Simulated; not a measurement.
Reactions of C$_{2}$H$_{7}$BClN, SMILES `CB(N)CCl`.

Gas-phase electronic energies from the program, PBE0-D4/def2-TZVP geometries. CCSD(T)/CBS adds triple-zeta CCSD(T) − MP2 to the extrapolated MP2 energy (def2 sets, frozen cores). This one scheme is used for every species. Functionals use def2-TZVPP. def2 core potentials past Kr. For Br, I, Te outer-core shells are correlated without core-valence functions, which leaves a few kJ/mol of doubt a bond. Scalar relativity is left out up to krypton. Each species was taken in one conformer, which may not be the lowest.

| reaction | B2PLYP (kcal/mol) | r2SCAN-D4 (kcal/mol) | PBE-D4 (kcal/mol) | MP2/CBS(def2) (kcal/mol) | CCSD(T)/CBS(def2) (kcal/mol) |
| --- | --- | --- | --- | --- | --- |
| `CB(N)CCl` + BH₃ → `BB(C)CCl` + NH₃ | 33.6 | 30.7 | 29.4 | 33.8 | 32.6 |
| `CB(N)CCl` + H₂Te → `CB(N)[TeH]` + `CCl` | -11.2 | -11.2 | -11.4 | -14.4 | -12.2 |
| `CB(N)CCl` + SiH₄ → `CB(N)C[SiH3]` + HCl | -16.1 | -17.5 | -16.7 | -18.5 | -17.5 |
| `CB(N)CCl` → `CB(Cl)CN` | 12.3 | 11.1 | 11.3 | 11.6 | 11.9 |
| `CB(N)CCl` + `CSC=O` → `CSC(=O)CCl` + `CBN` | 6.3 | 6.4 | 6.3 | 5.9 | 6.4 |
| `CB(N)CCl` + HBr → `CB(N)Br` + `CCl` | -20.8 | -20.7 | -19.7 | -21.9 | -20.4 |
| `CB(N)CCl` + CH₃NH₂ → `CNB(C)N` + `CCl` | -21.4 | -21.3 | -20.3 | -21.3 | -20.8 |
| `CB(N)CCl` + `BN` → `BNB(C)N` + `CCl` | -17.0 | -16.6 | -15.3 | -17.0 | -16.8 |
| `CB(N)CCl` + `C=S` → `CB(C=S)CCl` + NH₃ | 26.7 | 24.1 | 23.6 | 24.8 | 25.7 |
| `CB(N)CCl` + `CI` → `ClCCI` + `CBN` | 7.2 | 7.8 | 7.5 | 6.3 | 7.1 |

Largest T1 diagnostic: 0.016, for `C=S`.

Wall times of runs on species here (2 to 15 atoms): PBE-D4/def2-TZVPP single point (24 runs), 0.25 to 3.7 s each on 2 to 4 threads; CCSD(T)/def2-TZVPP single point (24 runs), 0.25 s to 6.9 min each on 2 to 4 threads, plus one NVIDIA H100 GPU for one of the runs. They ran on various AMD EPYC, Arm Neoverse and Intel Xeon processors (where recorded). Some hosts and some GPUs were shared with other jobs. The program was a development build.
